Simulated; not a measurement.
Relaxation of CH2AlNO (6 atoms, charge 0, multiplicity 1), to a largest force component of 0.015 eV/Å in at most 40 steps.

Method: RKS BHLYP/6-31G*.

```xyz
6
Properties=species:S:1:pos:R:3
N 1.079 -0.877 -1.000
C 0.366 -0.336 -0.161
O 0.119 -0.348 1.055
Al -1.058 1.001 0.319
H 1.051 -0.639 -1.979
H -1.558 1.199 1.766
```

Question: Where does it end, and by what steps?

Answer: The run converged. After 8 steps the energy has fallen by 0.711 eV; H6 moved furthest, 0.56 Å.

| step | energy less start (eV) | largest force component (eV/Å) | accepted |
| --- | --- | --- | --- |
| 0 | 0.0000 | 1.187 | yes |
| 1 | -0.2224 | 1.274 | yes |
| 2 | -0.3667 | 0.994 | yes |
| 3 | -0.4663 | 1.709 | yes |
| 4 | -0.5872 | 1.493 | yes |
| 5 | -0.7009 | 0.817 | yes |
| 6 | -0.7091 | 0.200 | yes |
| 7 | -0.7106 | 0.054 | yes |
| 8 | -0.7107 | 0.010 | yes |

```xyz
6
Properties=species:S:1:pos:R:3
N 1.109 -0.892 -1.077
C 0.363 -0.309 -0.272
O 0.302 -0.540 1.089
Al -0.857 0.706 0.750
H 0.970 -0.549 -2.016
H -1.888 1.584 1.526
```

Time of the run: 21 s on 1 thread of Intel(R) Xeon(R) 6975P-C (Granite Rapids), with other jobs on the host, peak memory 0.17 GiB.
